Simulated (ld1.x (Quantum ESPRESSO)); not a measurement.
## Transferability test, PAW potential for Zr (Z = 40)

```
Element                 : zirconium
Generator               : ld1.x (Quantum ESPRESSO) 7.5
Type                    : PAW
Functional              : PBEsol
Relativity              : fully relativistic
Frozen core             : [Ar] 3d10
Valence charge          : 12
Reference configuration : 4s2 4p6 4d2 5s0 5p0 (charge +2)
Partial waves           : 4s (bound): rcut 1.55, rcutus 1.70 bohr; 5s (bound, empty): rcut 1.55, rcutus 1.70 bohr; 4p (bound): rcut 2.30, rcutus 2.65 bohr; 5p (bound, empty): rcut 2.30, rcutus 2.65 bohr; 4d (bound): rcut 2.70, rcutus 2.85 bohr; 4d channel at -0.25 Ry: rcut 2.70, rcutus 2.85 bohr; 4f channel at 0.4 Ry: rcut 2.30, rcutus 3.10 bohr
Local potential         : all-electron potential smoothed inside 1.75 bohr (lloc = -1)
Core correction         : a·sin(br)/r model core, default radius (core density twice the valence density)
Augmentation charge     : BESSEL, radius 1.75 bohr
```

Open shells are filled in proportion to 2j + 1 (rel_dist='average').

Energies are relative to the spin-unpolarised reference configuration 4s2 4p6 4d2 5s0 5p0; without spin polarisation the order of configurations can differ from experiment. Not all tests gave a result: test run stopped at test 5 of 7 (negative rho). The frozen-core shift is the all-electron ΔE with the core orbitals held at their reference shape minus the fully relaxed ΔE.

| valence configuration | charge | ΔE all-electron (eV) | error AE − PS (meV) | frozen-core shift (meV) |
| --- | --- | --- | --- | --- |
| 4s2 4p6 4d2 5s2 5p0 | 0 | -20.080 | -109 | +0.1 |
| 4s2 4p6 4d2 5s1 5p0 | +1 | -12.909 | -47 | 0.0 |
| 4s2 4p6 4d1 5s0 5p0 | +3 | 22.582 | -190 | +0.9 |
| 4s1 4p6 4d2 5s2 5p0 | +1 | 40.395 | -608 | +10 |

The ghost test of this file was not conclusive.

Time and hardware: the run behind this needed 6.3 s of wall time on one thread (processor not recorded).
